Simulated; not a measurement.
Lr, configuration [Rn] 5f14 7s2 7p1.

All-electron calculation, Dirac Kohn-Sham, BLYP, spin-unpolarised, spherical densities, finite nucleus; open shells fill j = l - 1/2 first; Fermi nuclear charge, rms radius 5.95 fm (estimated from 0.836 A^(1/3) + 0.57 fm). Program: a radial shooting solver on a logarithmic mesh with Libxc functionals.

Energy parts (eV):
part                       energy
total                 -1026631.36
kinetic                1351172.89
electron-nucleus      -2737747.81
Hartree                 376157.50
exchange-correlation    -16213.94

Orbitals (lengths in bohr, moments of r in powers of bohr):
orbital  occ.  eigenvalue (eV)      <r>
1s1/2       2        -153264.1  0.01143
2s1/2       2        -29942.46  0.04704
2p1/2       2        -29046.16  0.03732
2p3/2       4        -22214.59  0.04918
3s1/2       2        -7819.750   0.1234
3p1/2       2        -7395.656   0.1149
3p3/2       4        -5775.925   0.1361
3d3/2       4        -5109.461   0.1165
3d5/2       6        -4805.866   0.1225
4s1/2       2        -2117.593   0.2656
4p1/2       2        -1917.075   0.2620
4p3/2       4        -1471.589   0.3018
4d3/2       4        -1156.112   0.2947
4d5/2       6        -1078.498   0.3059
4f5/2       6        -662.7555   0.2873
4f7/2       8        -640.8184   0.2926
5s1/2       2        -496.1329   0.5359
5p1/2       2        -411.3981   0.5498
5p3/2       4        -292.9207   0.6329
5d3/2       4        -169.1267   0.6867
5d5/2       6        -151.7916   0.7147
5f5/2       6         -14.5521   0.9770
5f7/2       8         -11.8992    1.013
6s1/2       2         -71.7607    1.176
6p1/2       2         -45.9027    1.302
6p3/2       4         -27.4824    1.589
7s1/2       2          -5.9653    3.357
7p1/2       1          -2.2452    4.527
7p3/2       0          -1.2416    5.820

The highest occupied level is 7p1/2 at -2.245 eV. Summed over all electrons, <r^2> = 96.97 bohr^2, which gives a Langevin (diamagnetic) susceptibility term of -76.8 x 10^-6 cm^3/mol. For comparison, the ionisation energy in NIST's Atomic Spectra Database is 4.96 eV (measured). In exact Kohn-Sham theory the highest level is minus the ionisation energy, but local and semilocal functionals leave it too shallow, through self-interaction and a potential that decays too fast; potentials with the right tail come closer.

Beside tabulated values, note that spin-unpolarised runs miss the spin-polarisation part of the exchange energy of open shells.

The run behind this took 0.25 s (wall time) on one thread (processor not recorded).
